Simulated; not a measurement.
Neutral oganesson inside a hard spherical wall (all orbitals vanish at R), configuration held at [Rn] 5f14 6d10 7s2 7p6 and not refilled when levels cross. Calculated with a radial shooting solver on a logarithmic mesh with Libxc functionals: scalar-relativistic Kohn-Sham, LDA (Slater exchange, VWN5 correlation), spin-polarised, spherical densities, finite nucleus; Fermi nuclear charge, rms radius 6.14 fm (estimated from 0.836 A^(1/3) + 0.57 fm). Eigenvalues in eV for spin up, with the zero of energy where the potential of the charges vanishes at infinity; a dash marks a level that is unbound or too diffuse for the functional's potential to be trusted. A positive occupied level is held by the wall or, in an anion where self-interaction has pushed it up, behind a barrier. The pressure on the wall is -dE/dV.

R (bohr)  E (hartree)  kinetic (hartree)    e(6p)    e(6d)    e(7s)   e(7p)  e(7d, empty)  e(6f, empty)  pressure (GPa)
free      -54131.2286          75493.871  -112.25  -36.281  -28.030  -7.313             -             -               0
20        -54131.2286          75493.871  -112.25  -36.281  -28.030  -7.313         0.770         1.555        < 0.0001
10        -54131.2284          75493.873  -112.24  -36.271  -28.020  -7.305         1.658         4.603         0.00424
7         -54131.2189          75493.958  -111.88  -35.915  -27.690  -7.006         3.478         7.468           0.660
5         -54131.0569          75494.966  -109.17  -33.313  -25.366  -4.581         9.550        12.505            23.4
3.5       -54129.5143          75502.572  -98.906  -23.822  -16.684   7.487        32.135        26.115             545
2.5       -54120.2230          75543.504  -71.889    1.594   12.883  53.469        102.86        62.101            8640
2         -54097.1037          75634.215  -35.098   41.929   71.896  140.90        217.89        118.73           48600
1.5       -54001.3527          75965.972   63.982   167.04   282.05  419.04        545.53        285.24          399000

Timing: 9 timed runs behind this took 0.33 to 0.36 s of wall time each (median 0.34 s), on one thread (processor not recorded).
